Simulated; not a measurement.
Values are calculated unless marked as measured or tabulated.
The neodymium ion Nd39+, 21 electrons, occupied as [Ar] 3d3.

Level of theory: scalar-relativistic Kohn-Sham, HCTH/407, spin-unpolarised, spherical densities, finite nucleus; Fermi nuclear charge, rms radius 4.9123 fm (a radial shooting solver on a logarithmic mesh with Libxc functionals).

Energy parts (Ry):
total: -16871.8650
kinetic: 18089.9778
electron-nucleus: -37461.7982
Hartree: 2802.9896
exchange-correlation: -303.0342

Orbitals (lengths in bohr, moments of r in powers of bohr; r(max) is where P^2 peaks):
orbital,occ.,eigenvalue (Ry),<r^4>,<1/r>,r(max)
1s,2,-3343.800,1.528e-06,66.01,0.01511
2s,2,-667.4384,0.0002393,15.37,0.08525
2p,6,-613.9466,0.0001745,14.48,0.06867
3s,2,-242.9531,0.007446,5.996,0.2345
3p,6,-226.2205,0.007271,5.707,0.2275
3d,3,-206.0777,0.005051,5.449,0.1824
4s,0,-122.9010,0.09430,3.059,0.4828
4p,0,-116.2266,0.09958,2.937,0.4867
4d,0,-108.1829,0.09275,2.816,0.4670
4f,0,-101.3735,0.06044,2.686,0.3710

The highest occupied level is 3d at -2803.8 eV. For comparison, the ionisation energy in NIST's Atomic Spectra Database is 2861 eV (theoretical). In exact Kohn-Sham theory the highest level is minus the ionisation energy, but local and semilocal functionals leave it too shallow, through self-interaction and a potential that decays too fast; potentials with the right tail come closer. The density falls to 0.001 e/bohr^3 at r = 0.76 bohr.

Beside tabulated values, note that spin-unpolarised runs miss the spin-polarisation part of the exchange energy of open shells.

The run behind this took 0.09 s of wall time on one thread of AMD EPYC 7R43. The host was shared with other jobs, which can slow a run.
